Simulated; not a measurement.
Reactions of `C=C[CH2][Ge]([F])([F])[CH2]C=C`.

Isolated molecules relaxed with PBE0-D4/def2-TZVP; ΔE leaves out vibrations. CBS: MP2 limit from def2 TZ/QZ plus the TZ coupled-cluster correction, frozen cores. This one scheme is used for every species, atoms too. For atomizations the MP2-based limit and the directly extrapolated one differ by several kJ/mol either way, and by 10 to 25 for some Ge, Se and Sn compounds, so smaller differences from it don't rank the levels. Functionals use def2-TZVPP. No spin–orbit coupling; open shells (•) take unrestricted orbitals. Spin–orbit coupling would lower the free atoms: a little for C, F; clearly for Ge. Bonds to Ge are less sure, by a few kJ/mol each and by 10 to 20 or more in all where they break to atoms, as the def2 sets lack core-valence functions. Scalar relativity is left out up to krypton. One conformer a species, not always the lowest.

```json
{"reaction": "`C=C[CH2][Ge]([F])([F])[CH2]C=C` + H₂ → `C=C[CH2][GeH]([F])[F]` + propene", "B2PLYP (kcal/mol)": "-6.7", "MP2/CBS(def2) (kcal/mol)": "-2.0", "CCSD(T)/CBS(def2) (kcal/mol)": "-3.8"}
{"reaction": "`C=C[CH2][Ge]([F])([F])[CH2]C=C` + `OC(F)(F)F` → `C=CCOC(F)(F)F` + `C=C[CH2][GeH]([F])[F]`", "B2PLYP (kcal/mol)": "18.7", "MP2/CBS(def2) (kcal/mol)": "22.5", "CCSD(T)/CBS(def2) (kcal/mol)": "20.3"}
{"reaction": "`C=C[CH2][Ge]([F])([F])[CH2]C=C` + `O=CO` → `C=CCOC=O` + `C=C[CH2][GeH]([F])[F]`", "B2PLYP (kcal/mol)": "17.5", "MP2/CBS(def2) (kcal/mol)": "21.4", "CCSD(T)/CBS(def2) (kcal/mol)": "19.4"}
{"reaction": "`C=C[CH2][Ge]([F])([F])[CH2]C=C` + `BNB` → `BN(B)CC=C` + `C=C[CH2][GeH]([F])[F]`", "B2PLYP (kcal/mol)": "16.9", "MP2/CBS(def2) (kcal/mol)": "17.9", "CCSD(T)/CBS(def2) (kcal/mol)": "17.1"}
{"reaction": "`C=C[CH2][Ge]([F])([F])[CH2]C=C` → 6 C• + 2 F• + Ge• + 10 H•", "B2PLYP (kcal/mol)": "1855.2", "MP2/CBS(def2) (kcal/mol)": "1911.5", "CCSD(T)/CBS(def2) (kcal/mol)": "1874.6"}
{"reaction": "`C=C[CH2][Ge]([F])([F])[CH2]C=C` + `CC(C)N[SiH3]` → `C=CCN([SiH3])C(C)C` + `C=C[CH2][GeH]([F])[F]`", "B2PLYP (kcal/mol)": "18.5", "MP2/CBS(def2) (kcal/mol)": "19.2", "CCSD(T)/CBS(def2) (kcal/mol)": "18.5"}
{"reaction": "`C=C[CH2][Ge]([F])([F])[CH2]C=C` → `[F][Ge][F]` + `C=CCCC=C`", "B2PLYP (kcal/mol)": "15.0", "MP2/CBS(def2) (kcal/mol)": "21.7", "CCSD(T)/CBS(def2) (kcal/mol)": "19.1"}
```

Largest T1 diagnostic: 0.016, for `O=CO`.

Wall-clock times of runs on species here (2 to 23 atoms): PBE0-D4/def2-TZVPP single point (14 runs), 0.05 to 6.5 s each on 2 to 4 threads, plus one NVIDIA H100 GPU for 5 of the runs; CCSD(T)/def2-TZVPP single point (14 runs), 0.1 s to 12 min each on 2 to 4 threads, plus one NVIDIA H100 GPU for 5 of the runs; PBE0-D4/def2-TZVP relaxation (14 runs), 0.15 to 43 s each on 2 to 4 threads, plus one NVIDIA H100 GPU for 5 of the runs; PBE0-D4/def2-TZVP vibrational analysis (11 runs), 0.15 s to 5.1 min each on 2 to 4 threads, plus one NVIDIA H100 GPU for 2 of the runs. They ran on various AMD EPYC and Intel Xeon processors (where recorded). Some hosts and some GPUs were shared, so the times are rough. The program was a development build.
